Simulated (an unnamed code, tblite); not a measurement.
Cost and result up the ladder for C₄₈H₄₆, a nanocrystal cut from hexagonal diamond (94 atoms). Charge 0, multiplicity 1. Geometry: PBE-D4/def2-SVP.

```xyz
94

C    -0.612   -3.317   -1.440
C    -1.838   -3.875   -0.707
C     0.589   -3.093   -0.458
C     0.235   -3.496    0.990
C     2.643   -2.690    1.222
C     1.437   -3.267    1.972
C    -2.208   -2.898    0.416
C    -1.007   -2.675    1.398
C     1.051   -2.273    3.073
C     0.196   -1.387   -2.873
C    -0.980   -1.975   -2.086
C     1.396   -1.161   -1.896
C     1.026   -1.608   -0.461
C     3.445   -0.765   -0.200
C     2.244   -1.376    0.536
C    -1.407   -0.977   -0.990
C    -2.602   -1.549   -0.200
C    -0.193   -0.751    0.003
C    -0.613   -1.178    1.444
C     1.784   -0.375    1.619
C     0.607   -0.947    2.440
C    -3.026   -0.542    0.874
C    -1.830   -0.315    1.856
C     0.241    0.075    3.525
C    -0.241   -0.075   -3.525
C     1.830    0.315   -1.856
C     3.026    0.542   -0.874
C    -0.607    0.947   -2.440
C    -1.784    0.375   -1.619
C     0.613    1.178   -1.444
C     0.193    0.751   -0.003
C     2.602    1.549    0.200
C     1.407    0.977    0.990
C    -2.244    1.376   -0.536
C    -3.445    0.765    0.200
C    -1.026    1.608    0.461
C    -1.396    1.161    1.896
C     0.980    1.975    2.086
C    -0.196    1.387    2.873
C    -1.051    2.273   -3.073
C     1.007    2.675   -1.398
C     2.208    2.898   -0.416
C    -1.437    3.267   -1.972
C    -2.643    2.690   -1.222
C    -0.235    3.496   -0.990
C    -0.589    3.093    0.458
C     1.838    3.875    0.707
C     0.612    3.317    1.440
H    -0.303   -4.020   -2.242
H    -1.643   -4.891   -0.310
H    -2.688   -3.974   -1.416
H     1.442   -3.706   -0.811
H    -0.024   -4.573    1.011
H     3.043   -3.410    0.479
H     3.472   -2.491    1.936
H     1.717   -4.237    2.432
H    -3.077   -3.293    0.984
H    -1.331   -2.978    2.414
H     0.251   -2.678    3.726
H     1.923   -2.085    3.736
H     0.494   -2.114   -3.659
H    -1.841   -2.126   -2.776
H     2.248   -1.781   -2.241
H     3.859   -1.486   -0.935
H     4.257   -0.569    0.533
H    -3.447   -1.704   -0.908
H     2.639   -0.205    2.315
H    -3.887   -0.965    1.435
H    -2.148   -0.628    2.870
H    -0.549   -0.330    4.191
H     1.128    0.251    4.171
H    -1.128   -0.251   -4.171
H     0.549    0.330   -4.191
H     2.148    0.628   -2.870
H     3.887    0.965   -1.435
H    -2.639    0.205   -2.315
H     3.447    1.705    0.908
H    -4.257    0.569   -0.532
H    -3.859    1.486    0.935
H    -2.248    1.781    2.241
H     1.841    2.126    2.776
H    -0.494    2.114    3.659
H    -1.923    2.085   -3.736
H    -0.251    2.678   -3.726
H     1.331    2.978   -2.414
H     3.077    3.293   -0.984
H    -1.717    4.237   -2.432
H    -3.472    2.491   -1.936
H    -3.043    3.410   -0.479
H     0.024    4.573   -1.011
H    -1.442    3.706    0.811
H     2.688    3.974    1.416
H     1.643    4.891    0.310
H     0.303    4.020    2.242
```

The unnamed code on 11 threads of AMD EPYC 7R13 on a shared host and a whole NVIDIA H100 80GB HBM3; xTB runs through tblite. Times are rough, summed over both states, and most runs start from the orbitals of an earlier one. PBE0-D4/def2-TZVP serves as the yardstick here, not as an exact answer. The other state is a triplet.

The xTB rows come from tblite. Single mean-field runs in def2-TZVP are fitted with def2-universal-jkfit. HOMO above LUMO, or a gap near zero within one spin, warns that the state may not be the lowest or that an electron is smeared out.

xTB has no spin-polarisation term.

```json
{"level": "GFN2-xTB", "functions": "238"}
{"level": "GFN1-xTB", "functions": "284"}
{"level": "PBE-D4/def2-TZVP (with forces)", "functions": "1764", "wall time": "82 s"}
{"level": "PBE0-D4/def2-TZVP", "functions": "1764", "wall time": "99 s"}
```

Task: Estimate what each level gives for the vertical triplet (eV).

Result: 
```json
{"level": "GFN2-xTB", "vertical triplet (eV)": "8.82", "difference from PBE0-D4/def2-TZVP (eV)": "3.10", "remarks": "–"}
{"level": "GFN1-xTB", "vertical triplet (eV)": "7.46", "difference from PBE0-D4/def2-TZVP (eV)": "1.74", "remarks": "–"}
{"level": "PBE-D4/def2-TZVP (with forces)", "vertical triplet (eV)": "4.70", "difference from PBE0-D4/def2-TZVP (eV)": "-1.02", "remarks": "gap within one spin near zero (triplet)"}
{"level": "PBE0-D4/def2-TZVP", "vertical triplet (eV)": "5.72", "difference from PBE0-D4/def2-TZVP (eV)": "0.00", "remarks": "–"}
```
